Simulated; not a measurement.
`O[Si](O)(O)O` and `[OH][Sn]([OH])([OH])[OH]` differ in one element.

PBE0-D4/def2-TZVP geometries, multiplicity 1. Each molecule was computed in one conformer, which needn't be the lowest.

Elements past krypton have def2 core potentials.

```tsv
property	`O[Si](O)(O)O`
HOMO energy (PBE/def2-TZVPP) / eV	-7.34
HOMO–LUMO gap (PBE/def2-TZVPP) / eV	6.91
HOMO energy (ωB97M-V/def2-TZVPP) / eV	-11.59
zero-point energy (PBE0-D4/def2-TZVP) / kJ/mol	153.0
ideal-gas entropy at 298 K and 1 bar (rigid rotor, harmonic PBE0-D4/def2-TZVP) / J/(mol·K)	329
size of the dipole moment (B3LYP/def2-TZVPP) / D	0.00
```

Q: What does the change do to each property? (An estimate is asked.)

A: the program gave:
```csv
property,`[OH][Sn]([OH])([OH])[OH]`,shift
HOMO energy (PBE/def2-TZVPP) / eV,-7.37,-0.03
HOMO–LUMO gap (PBE/def2-TZVPP) / eV,4.77,-2.14
HOMO energy (ωB97M-V/def2-TZVPP) / eV,-11.56,0.03
zero-point energy (PBE0-D4/def2-TZVP) / kJ/mol,139.3,-13.7
"ideal-gas entropy at 298 K and 1 bar (rigid rotor, harmonic PBE0-D4/def2-TZVP) / J/(mol·K)",378,49
size of the dipole moment (B3LYP/def2-TZVPP) / D,0.00,0.00
```

B3LYP here is the variant with VWN-RPA as its local correlation; programs differ in this.

Wall times of runs on species here (9 atoms): PBE0-D4/def2-TZVPP single point (2 runs), 2 to 5 s each; PBE0-D4/def2-TZVP vibrational analysis (2 runs), 96 s to 4.1 min each. They ran on 2 to 4 threads of Arm Neoverse V2 (where recorded). Some hosts were shared, so the times are rough. The program was a development build.
